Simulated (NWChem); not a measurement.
AlH3SF2; SMILES of its parts S.[F][AlH][F]

```xyz
7

Al    -0.4916     0.7997     0.0000
H     -2.0549     0.9667     0.0000
F      0.3744     1.0583     1.4111
F      0.3744     1.0583    -1.4111
S     -0.0061    -1.7115     0.0000
H      0.9017    -1.5143     0.9841
H      0.9017    -1.5143    -0.9841
```
Atoms are numbered in this order, from 1.

Computed with NWChem. Pople sets run with spherical d functions. Geometry: optimised at PBE0/def2-SVP. Vertical excitations in the gas phase.

### Question
Estimate the computed values for B3LYP/6-31G*, full TDDFT. Quantities: lowest excitation, singlet (eV); oscillator strength of that lowest state; orbital gap (eV).

### Answer
* **lowest excitation, singlet (eV)**: 6.46
* **oscillator strength of that lowest state**: 0.002
* **orbital gap (eV)**: 7.57
